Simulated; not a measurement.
Consider the redistribution: `[CH2]1[CH2][GeH2]1` + `NB(F)Br` → `[F][GeH]1[CH2][CH2]1` + `NBBr`.

Calculated with an electronic-structure code (gas phase, PBE0-D4/def2-TZVP geometries, no zero-point term in ΔE). CCSD(T)/CBS adds triple-zeta CCSD(T) − MP2 to the extrapolated MP2 energy (def2 sets, frozen cores). DFT in def2-TZVPP. B3LYP here is the variant with VWN-RPA as its local correlation; programs differ in this. For Br, Ge outer-core shells are correlated without core-valence functions, which leaves a few kJ/mol of doubt a bond. Scalar relativity is left out up to krypton. One conformer a species, not always the lowest.

`[CH2]1[CH2][GeH2]1`:

```xyz
9

C    -0.859    0.275   -0.390
C    -0.200    0.028    0.962
Ge    0.995   -0.284   -0.538
H    -1.625   -0.428   -0.700
H    -1.098    1.302   -0.641
H    -0.012    0.896    1.584
H    -0.539   -0.834    1.525
H     1.290   -1.722   -0.944
H     2.047    0.768   -0.859
```

`NB(F)Br`:

Cartesian coordinates in Å:
```
N 0.397 -0.630 0.285
B -0.412 0.412 -0.139
F -1.687 0.474 0.217
Br 0.288 1.816 -1.266
H 1.366 -0.704 0.032
H 0.048 -1.368 0.872
```

`[F][GeH]1[CH2][CH2]1`:

```xyz
9

F     1.060   -1.887    1.127
Ge    0.338   -0.308    1.025
C    -0.914   -0.068   -0.407
C     0.485    0.554   -0.682
H     0.328    0.324    2.405
H    -1.173   -0.938   -1.001
H    -1.742    0.623   -0.288
H     1.082    0.064   -1.444
H     0.537    1.636   -0.735
```

`NBBr`:

```xyz
6

N    -0.237    0.547    0.504
B     0.312   -0.289   -0.447
Br   -0.392   -2.073   -0.668
H     0.102    1.483    0.650
H    -0.999    0.279    1.103
H     1.214    0.053   -1.143
```

| level | ΔE (kJ/mol) | difference from CCSD(T)/CBS |
| --- | --- | --- |
| PBE-D4 | 85.2 | -0.8 |
| r2SCAN-D4 | 88.8 | 2.8 |
| PBE0-D4 | 88.8 | 2.8 |
| B3LYP-D4 | 85.2 | -0.8 |
| ωB97X-V | 81.3 | -4.7 |
| ωB97M-V | 86.0 | 0.0 |
| B2PLYP | 83.7 | -2.3 |
| PBE | 84.4 | -1.6 |
| r2SCAN | 88.6 | 2.6 |
| PBE0 | 88.1 | 2.1 |
| B3LYP | 83.9 | -2.1 |
| HF/def2-TZVPP | 83.4 | -2.6 |
| MP2/def2-TZVPP | 86.5 | 0.5 |
| SCS-MP2/def2-TZVPP | 81.7 | -4.3 |
| CCSD/def2-TZVPP | 86.3 | 0.3 |
| CCSD(T)/def2-TZVPP | 86.0 | 0.0 |
| HF/def2-QZVPP | 81.5 | -4.5 |
| MP2/def2-QZVPP | 85.8 | -0.2 |
| SCS-MP2/def2-QZVPP | 80.8 | -5.2 |
| HF/CBS(def2) | 81.3 | -4.7 |
| MP2/CBS(def2) | 86.5 | 0.5 |
| CCSD/CBS(def2) | 86.3 | 0.3 |
| CCSD(T)/CBS | 86.0 | 0 |

Largest T1 diagnostic among the species: 0.011.

From PBE to PBE0 (25 % exact exchange), in def2-TZVPP and without D4, ΔE moves by +3.7 kJ/mol.

CCSD(T)/CBS has its own doubt, a few kJ/mol and more with outer-core shells, so smaller differences from it don't rank the levels.

Wall times of runs on species here (6 to 9 atoms): PBE-D4/def2-TZVPP single point (4 runs), 1.3 to 3 s each on 2 to 4 threads; B3LYP-D4/def2-TZVPP single point (4 runs), 2 to 4.9 s each on 2 to 4 threads; wB97X-V/def2-TZVPP single point (4 runs), 3.7 to 8.5 s each on 2 to 4 threads; wB97M-V/def2-TZVPP single point (4 runs), 6 to 13 s each on 2 to 4 threads; MP2/def2-QZVPP single point (4 runs), 9.5 to 24 s each on 2 to 4 threads; PBE0-D4/def2-TZVP vibrational analysis (3 runs), 47 s to 2.1 min each on 2 threads. They ran on Arm Neoverse V1 or Intel Xeon 6975P-C (where recorded). Some hosts were shared, and the program was a development build.
